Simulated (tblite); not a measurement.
Species: C5H5Cl2O2 (doublet state).
Structure used (GFN2-xTB), in Å, numbered top down from 1:
```
atom  x, y, z in Å
C1     1.868    0.448    0.196
C2     0.676   -0.010    0.935
C3    -0.268   -0.437   -0.168
O4    -0.957    0.547   -0.869
C5    -1.695    1.454   -0.230
O6    -1.885    1.543    0.943
C7    -0.364   -1.689   -0.640
Cl8   -1.352   -2.084   -1.993
Cl9    0.491   -3.003    0.045
H10    2.579   -0.270   -0.162
H11    1.920    1.452   -0.181
H12    0.218    0.786    1.521
H13    0.889   -0.866    1.573
H14   -2.120    2.129   -0.991
```

Computed values, GFN2-xTB/tblite, gas phase, harmonic and unscaled. This tight-binding method is rough: wavenumbers can miss measured ones by several per cent, in bad cases by 10 to 20. One conformer, not necessarily the lowest. Open shells enter through the occupations alone, without spin polarisation, and single modes of such species can be off by tens of per cent.

Harmonic wavenumbers (cm⁻¹): 29.7, 59.5, 72.6, 129.8, 157.6, 188.0, 208.5, 257.2, 279.5, 330.7, 365.5, 396.1, 517.6, 547.1, 593.6, 765.7, 808.5, 837.5, 863.8, 932.6, 1051.4, 1098.8, 1116.5, 1159.6, 1201.6, 1235.2, 1348.7, 1387.2, 1441.4, 1593.9, 1793.0, 2839.4, 3001.7, 3010.4, 3132.8, 3178.4.

A = 1524, B = 891.3, C = 652.0 MHz; mass 166.967 u (most abundant isotopes); point group C1, symmetry number 1; spin multiplicity 2.

Problem. Zero-point energy?

Solution. Half the sum of the wavenumbers: 18966 cm⁻¹ = 226.88 kJ/mol.

Problem. Give the ideal-gas entropy at 273.15 K and 1 bar in the rigid-rotor, harmonic-oscillator model (classical rotation).

Solution. Translation 170.86, rotation 125.57, vibration 130.44, spin (R ln 2) 5.76: S = 432.6 J/(mol K).

Problem. And Cp and H(273.15 K) − H(0)?

Solution. Cp = 150.18 J/(mol K), of which vibrations give 116.92 (their classical limit is 36 R = 299.3); H(273.15 K) − H(0) = 26.93 kJ/mol without the zero-point energy, 17.85 from vibrations.

Problem. What must be added to the electronic energy to get the Gibbs energy at 273.15 K and 1 bar?

Solution. ZPE + [H(273.15 K) − H(0)] − T·S = 226.88 + 26.93 − 118.18 = 135.63 kJ/mol.

Problem. Blend soft modes into free rotors: weight 1/[1 + (100 cm⁻¹/ν̃)⁴] for the oscillator and the rest for a rotor with moment μB/(μ + B), μ = h/(8π²ν), B = 10⁻⁴⁴ kg m². What vibrational entropy results?

Solution. 116.69 J/(mol K) in place of 130.44, which changes −T·S at 273.15 K by +3.76 kJ/mol.

Problem. Which modes carry the vibrational entropy at 273.15 K?

Solution. 29.7 cm⁻¹: 23.75; 59.5 cm⁻¹: 18.00; 72.6 cm⁻¹: 16.36; 129.8 cm⁻¹: 11.64; 157.6 cm⁻¹: 10.10; 188.0 cm⁻¹: 8.73 J/(mol K); the other 30 give 41.88 together.

Hindered rotation and anharmonicity are outside this model. Other conformers, if any are populated, would add a mixing term that is left out. The structure is chiral; the term R ln 2 for an equal mix with its mirror image is left out.

Run time: the GFN2-xTB harmonic vibrations run behind this (14 atoms in its input) took 0.46 s (wall time) on one thread of Arm Neoverse V2. The host was shared, so the time is rough.
